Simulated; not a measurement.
Coulomb parameter of the 5f shell of the berkelium ion Bk+ in the model configuration [Rn] 5f7.5 6d1.5 7s1, as a second difference U = [E(n + 1) + E(n - 1) - 2 E(n)] / (1)^2 with all orbitals relaxed. "Bare": the charge of the atom changes with n. "Screened": the 6d shell takes up the change at fixed total charge, which measures U(5f,5f) + U(6d,6d) - 2 U(5f,6d). Method: scalar-relativistic Kohn-Sham, r2SCAN, spin-unpolarised, spherical densities, finite nucleus; meta-GGA in the generalised Kohn-Sham scheme; Fermi nuclear charge, rms radius 5.82 fm (estimated from 0.836 A^(1/3) + 0.57 fm); computed with a radial shooting solver on a logarithmic mesh with Libxc functionals.

\begin{tabular}{lrr}
case & configuration & E - E(n) (eV) \\ \hline
start & [Rn] 5f7.5 6d1.5 7s1 & 0.000 \\
bare +1 & [Rn] 5f8.5 6d1.5 7s1 & -10.366 \\
bare -1 & [Rn] 5f6.5 6d1.5 7s1 & 22.862 \\
screened +1 & [Rn] 5f8.5 6d0.5 7s1 & -6.500 \\
screened -1 & [Rn] 5f6.5 6d2.5 7s1 & 9.427 \\
\end{tabular}

U(bare) = 12.496 eV, U(screened by 6d) = 2.927 eV, against the Slater integral F0(5f,5f) = 21.473 eV with frozen orbitals.

Timing: 5 timed runs behind this took 0.13 to 0.17 s of wall time each (median 0.14 s), on one thread (processor not recorded).
